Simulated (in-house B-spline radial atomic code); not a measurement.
Ionisation energies along the 89-electron series, configuration 1s2 2s2 2p6 3s2 3p6 3d10 4s2 4p6 4d10 4f14 5s2 5p6 5d10 5f5/2(6) 5f7/2(1) 6s2 6p1/2(2), as differences of self-consistent energies. Dirac energy differences include first-order Breit, QED and recoil terms. NIST's values go from ground level to ground level; the uncertainty of those that are theory runs from under 0.1 % in few-electron ions to several per cent in heavy many-electron ones. Computed with a radial B-spline atomic code at the basis-set limit: Dirac-Hartree-Fock, jj configuration that fills j = l - 1/2 first, finite nuclei.

A number in brackets counts the electrons of a j subshell.

```csv
ion,configuration after,ionisation energy (eV),IE/(q+1)² (eV),-ε less Coulomb ΔSCF (eV),Breit and QED recoil part (eV),tabulated value (eV),tabulated kind,computed minus tabulated (eV)
Es10+,[Xe] 4f14 5d10 5f5/2(6) 6s2 6p1/2(2),159.79,1.3206,1.6714,0.20076,180,tabulated theory,-20.21
Fm11+,[Xe] 4f14 5d10 5f5/2(6) 6s2 6p1/2(2),185.45,1.2879,1.6719,0.21313,209,tabulated theory,-23.55
Md12+,[Xe] 4f14 5d10 5f5/2(6) 6s2 6p1/2(2),212.44,1.257,1.6737,0.22452,240,tabulated theory,-27.56
No13+,[Xe] 4f14 5d10 5f5/2(6) 5f7/2(1) 6s2 6p1/2(1),254.70,1.2995,-,-0.55145,267,tabulated theory,-12.30
```

Time and hardware: 8 timed runs behind this took 1.3 to 1.8 s of wall time each (median 1.7 s), on one thread (processor not recorded).
